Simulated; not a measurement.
Gas-phase electronic energies from the program, PBE0-D4/def2-TZVP geometries. CCSD(T)/CBS is the MP2 limit (def2-TZVPP, def2-QZVPP) plus CCSD(T) − MP2 in def2-TZVPP, frozen cores. Functionals use def2-TZVPP. B3LYP here is the variant with VWN-RPA as its local correlation; programs differ in this. One conformer a species, not always the lowest.

Reaction (formal exchange of groups at the Si–B bond): `C=C(O)B[SiH3]` + `OC(O)O` → `OC(O)(O)[SiH3]` + `BC(=C)O`

`C=C(O)B[SiH3]`:

```xyz
12

C    -0.309   -1.793    1.438
C    -0.384   -0.929    0.409
O    -1.253   -1.208   -0.604
B     0.500    0.326    0.410
Si    0.490    1.700   -1.068
H     0.373   -1.591    2.251
H    -0.914   -2.694    1.478
H    -1.197   -0.507   -1.262
H     1.228    0.483    1.344
H    -0.475    1.361   -2.162
H     1.838    1.812   -1.691
H     0.104    3.038   -0.541
```

`OC(O)O`:

Cartesian coordinates in Å:
```
O -1.346 -0.213 0.299
C -0.084 0.293 0.095
O 0.111 0.515 -1.257
O 0.931 -0.584 0.499
H -1.460 -0.940 -0.327
H -0.043 1.226 0.675
H 1.055 0.441 -1.428
H 0.834 -0.738 1.443
```

`OC(O)(O)[SiH3]`:

Z-matrix (Å, degrees):
```
C
O 1 1.397
O 1 1.380 2 108.5
O 1 1.412 2 105.1 3 119.8
Si 1 1.927 2 111.3 3 -118.6
H 2 0.963 1 107.4 3 -149.2
H 3 0.968 1 107.0 2 46.5
H 4 0.962 1 108.0 2 -175.0
H 5 1.482 1 110.6 2 64.5
H 5 1.485 1 107.1 2 -55.9
H 5 1.488 1 109.3 2 -174.0
```

`BC(=C)O`:

```xyz
9

B    -1.241    0.246    0.129
C     0.259   -0.068    0.160
C     0.961   -0.114   -0.986
O     0.913   -0.305    1.335
H    -1.780    0.448   -0.915
H    -1.871    0.290    1.150
H     2.024   -0.333   -1.004
H     0.455    0.071   -1.923
H     0.280   -0.236    2.053
```

Is it downhill or uphill in electronic energy at CCSD(T)/CBS, and by how much? (Best estimate.)

Computed: Uphill: ΔE = +18.2 kJ/mol.

What do these levels give: PBE-D4, r2SCAN-D4, B3LYP-D4, ωB97M-V, PBE, PBE0, B3LYP, HF/def2-TZVPP, MP2/def2-TZVPP, HF/def2-QZVPP, MP2/def2-QZVPP, CCSD/CBS(def2)? (Estimate.)

Computed: PBE-D4 25.6, r2SCAN-D4 21.3, B3LYP-D4 17.0, ωB97M-V 13.7, PBE 26.7, PBE0 27.9, B3LYP 18.9, HF/def2-TZVPP 18.1, MP2/def2-TZVPP 16.4, HF/def2-QZVPP 17.4, MP2/def2-QZVPP 14.6, CCSD/CBS(def2) 18.3 kJ/mol.

Largest T1 diagnostic among the species: 0.014.

Wall-clock times of runs on species here (8 to 12 atoms): PBE-D4/def2-TZVPP single point (4 runs), 1.4 to 13 s each on 2 to 4 threads; B3LYP-D4/def2-TZVPP single point (4 runs), 2.2 to 17 s each on 2 to 4 threads; wB97M-V/def2-TZVPP single point (4 runs), 4.7 to 36 s each on 2 to 4 threads; MP2/def2-QZVPP single point (4 runs), 11 to 74 s each on 2 to 4 threads; PBE0-D4/def2-TZVP relaxation (4 runs), 13 to 92 s each on 2 to 4 threads; PBE0-D4/def2-TZVP vibrational analysis (2 runs), 61 s to 6.5 min each on 2 threads. They ran on various Arm Neoverse and Intel Xeon processors. The hosts were shared, so the times are rough. The program was a development build.
